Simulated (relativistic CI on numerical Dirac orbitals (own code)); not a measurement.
## Electric-dipole transitions in Mt IX

Computed by Dirac-Coulomb-Breit CI, orbitals from a KLI potential per configuration, a model potential for QED, unscaled Slater integrals (own radial code, finite nucleus).

CI space (outside the closed core [Xe] 4f14 5d10 6s2): 5f14.6p6.6d, 5f14.6p6.7s, 5f14.6p6.6f, 5f14.6p6.7p, 5f14.6p5.6d2, 5f14.6p6.6g, 5f14.6p6.7d, 5f14.6p6.8s, 5f13.6p6.6d2, 5f14.6p6.8p, 5f14.6p6.5g, 5f14.6p6.7f. Double excitations out of closed p, d and f shells are left out; levels of such configurations are missing from the list, as are those of other unlisted configurations, and high levels can miss mixing partners.

```csv
λ vac (nm),Lower,Upper,A (s⁻¹),gf,Branching (%)
14.175,5f14.6p6.6d 2D_3/2 [1],5f14.6p5.6d2 2D°_3/2 [137],8.04e+11,9.69e+00,98.8
14.314,5f14.6p6.6d 2D_5/2 [2],5f14.6p5.6d2 2P°_3/2 [143],5.52e+11,6.79e+00,99.8
14.320,5f14.6p6.6d 2D_5/2 [2],5f14.6p5.6d2 2F°_7/2 [142],5.31e+11,1.31e+01,99.9
14.407,5f14.6p6.6d 2D_5/2 [2],5f14.6p5.6d2 2D°_5/2 [141],6.30e+11,1.18e+01,99.9
14.419,5f14.6p6.6d 2D_3/2 [1],5f14.6p5.6d2 2P°_1/2 [135],4.30e+11,2.68e+00,99.9
14.801,5f14.6p6.6d 2D_5/2 [2],5f14.6p5.6d2 4D°_7/2 [136],5.47e+10,1.44e+00,100.0
15.238,5f14.6p6.6d 2D_3/2 [1],5f14.6p5.6d2 4G°_5/2 [129],2.06e+11,4.31e+00,99.9
18.143,5f14.6p6.6d 2D_3/2 [1],5f14.6p6.7f 2F°_5/2 [124],1.34e+11,3.96e+00,88.4
19.064,5f14.6p6.6d 2D_5/2 [2],5f14.6p6.7f 2F°_7/2 [125],9.44e+10,4.11e+00,90.1
19.782,5f14.6p6.6d 2D_5/2 [2],5f13.6p6.6d2 2D°_5/2 [120],2.46e+11,8.65e+00,90.6
19.897,5f14.6p6.6d 2D_3/2 [1],5f13.6p6.6d2 2F°_5/2 [98],1.48e+11,5.26e+00,99.0
19.975,5f14.6p6.6d 2D_3/2 [1],5f13.6p6.6d2 2F°_5/2 [97],9.12e+10,3.27e+00,99.5
20.190,5f14.6p6.6d 2D_5/2 [2],5f13.6p6.6d2 2P°_3/2 [114],1.71e+11,4.18e+00,97.3
20.200,5f14.6p6.6d 2D_3/2 [1],5f13.6p6.6d2 2P°_1/2 [91],2.56e+11,3.13e+00,99.6
20.351,5f14.6p6.6d 2D_3/2 [1],5f13.6p6.6d2 2D°_3/2 [87],1.22e+11,3.02e+00,98.7
20.401,5f14.6p6.6d 2D_5/2 [2],5f13.6p6.6d2 2F°_7/2 [111],9.22e+10,4.60e+00,99.2
23.170,5f14.6p6.6d 2D_3/2 [1],5f14.6p5.6d2 2P°_1/2 [40],8.66e+10,1.39e+00,99.6
23.392,5f14.6p6.6d 2D_5/2 [2],5f14.6p5.6d2 2P°_3/2 [52],7.12e+10,2.34e+00,99.1
23.753,5f14.6p6.6d 2D_3/2 [1],5f13.6p6.6d2 4D°_5/2 [35],2.97e+10,1.51e+00,93.5
23.812,5f14.6p6.6d 2D_3/2 [1],5f14.6p5.6d2 2F°_5/2 [34],6.82e+10,3.48e+00,98.1
23.873,5f14.6p6.6d 2D_5/2 [2],5f14.6p5.6d2 2D°_5/2 [44],7.60e+10,3.90e+00,99.6
24.312,5f14.6p6.6d 2D_3/2 [1],5f14.6p5.6d2 2D°_3/2 [31],6.43e+10,2.28e+00,98.9
24.489,5f14.6p6.6d 2D_5/2 [2],5f14.6p5.6d2 2F°_7/2 [41],5.74e+10,4.13e+00,100.0
30.923,5f14.6p6.6d 2D_5/2 [2],5f14.6p6.6f 2F°_7/2 [11],1.62e+10,1.86e+00,100.0
49.190,5f14.6p6.7p 2P°_1/2 [4],5f14.6p6.7d 2D_3/2 [27],1.98e+10,2.87e+00,90.0
58.659,5f14.6p6.7s 2S_1/2 [3],5f14.6p6.7p 2P°_3/2 [5],1.23e+10,2.55e+00,42.7
62.043,5f14.6p6.6f 2F°_5/2 [9],5f14.6p6.5g 2G_7/2 [103],1.20e+10,5.52e+00,74.4
64.811,5f14.6p6.6f 2F°_7/2 [11],5f14.6p6.5g 2G_9/2 [102],9.80e+09,6.17e+00,65.3
71.524,5f14.6p6.7d 2D_5/2 [32],5f14.6p6.7f 2F°_7/2 [125],1.02e+10,6.23e+00,9.7
73.034,5f14.6p6.7p 2P°_3/2 [5],5f14.6p6.7d 2D_5/2 [32],1.16e+10,5.59e+00,93.6
```

Terms are leading LS components. Brackets give the number of a level in order of energy, since labels repeat. The list gives strong lines, with weight on those to low levels, without lines whose two gauges differ by over a factor of 2.5. Levels whose partners in the same complex of configurations lie outside the list can be far off, and so can their lines. Rates are taken at the computed energies, electric ones in the length gauge.

At this charge configurations can still be misplaced by up to about 7 % of their energy. Levels and lines within the n = 5 or 6 shells can be off by up to 10 % or somewhat more, and those that change n by about 2 %, since core polarisation is missing. Levels that differ in their count of f electrons can be misplaced by several ten thousand cm⁻¹, since the correlation energy of f electrons is missing or only estimated; rates across such gaps can be off by orders of magnitude.

Q: From the table, what is the radiative lifetime of 5f14.6p6.7f 2F°_7/2?

A: The listed rates from this level add up to about 1.05e+11 s⁻¹, 100 % of its decay; with all channels τ = 9.55e-12 s.

LS names give the leading component of a level, which can be under half, so a name can repeat, a term be missing and a line seem to break the LS rules.

The calculation behind this needed 2.3 s on one thread of Intel Xeon Platinum 8488C (Sapphire Rapids). The host was shared with other jobs.
